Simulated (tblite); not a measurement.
Question: Write a Z-matrix for `CS[SiH2]P[SiH2]S[SiH3]` as optimised with GFN2-xTB.

Answer: 
Z-matrix in Å and degrees, rows numbered from 1:
```
C 
S   1  1.8196
Si  2  2.1439  1  100.58
P   3  2.2311  2  108.08  1   -43.10
Si  4  2.2282  3   99.51  2   -57.12
S   5  2.1432  4  105.95  3  -140.74
Si  6  2.1463  5  102.59  4  -169.59
H   1  1.0855  2  109.40  3   -75.96
H   1  1.0847  2  107.07  3   164.78
H   1  1.0881  2  109.46  3    45.31
H   3  1.4620  2  109.75  1    73.68
H   3  1.4566  2  102.53  1  -167.62
H   4  1.3768  3   94.72  2  -155.10
H   5  1.4627  4  117.14  3   -20.85
H   5  1.4623  4  107.41  3   102.71
H   7  1.4566  6  107.89  5   -61.93
H   7  1.4505  6  102.77  5   178.00
H   7  1.4563  6  107.80  5    57.86
```

All 3 S–Si bonds measure 2.143 to 2.146 Å. Si5 (SiH2 silicon) is distorted tetrahedral (angles from 106.0° to 117.1°). Of the pairs four or more bonds apart, P4···H10 is among the closest relative to their van der Waals radii: 2.73 Å, 91 % of the sum of Bondi's values. P4 (three-coordinate phosphorus) is pyramidal (angles 99.5°, 97.1° and 94.7°, sum 291.3°, 0.91 Å off the plane of its three neighbours).

Structure optimised with GFN2-xTB, isolated species.

Point group: C1 (no symmetry element, even within 0.4 Å). Its GFN2-xTB frequencies are all real (lowest 19 cm⁻¹). One conformer, not necessarily the lowest (C1–S2–Si3–P4 -43°, S2–Si3–P4–Si5 -57°, Si3–P4–Si5–S6 -141°, P4–Si5–S6–Si7 -170°). 3 starts were optimised and ended at 0.00, 0.91 and 1.79 kcal/mol (GFN2-xTB); the lowest of these is shown.

Time: 4.5 s of wall time. Hardware: one thread, Intel Xeon Platinum 8375C at 2.90 GHz (x86_64), shared host with 64 logical CPUs at a one-minute load of 20. That covers the optimisation of the geometry.

These are computed values.
